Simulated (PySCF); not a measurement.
In(F)2(Me)(SH2) (CH5F2InS), SMILES S.[In]([F])([CH3])[F] (of its parts, which are bonded in the computed structure), neutral, multiplicity 1.

The structure is a stationary point at B3LYP-D3(BJ)/def2-SVP. The structure was generated by enumeration; whether it is a known compound was not checked. The def2 effective core potentials stand for the cores of In; spin–orbit coupling is left out.

Level of theory: r2SCAN/def2-TZVP (PySCF).

Symmetry labels are those of the subgroup Cs that the program uses (full group Cs).

Problem. List the valence orbital energies around the gap with their symmetry. (Estimate from the structure and the level; the computed values follow.)

Solution. 
```tsv
orbital	symmetry	energy (eV)
HOMO−7	A'	-10.43
HOMO−6	A"	-8.94
HOMO−5	A'	-8.78
HOMO−4	A'	-8.68
HOMO−3	A"	-8.29
HOMO−2	A"	-8.17
HOMO−1	A'	-7.89
HOMO	A'	-7.54
LUMO	A'	-1.76
LUMO+1	A"	-0.81
LUMO+2	A'	-0.66
LUMO+3	A'	0.04
```
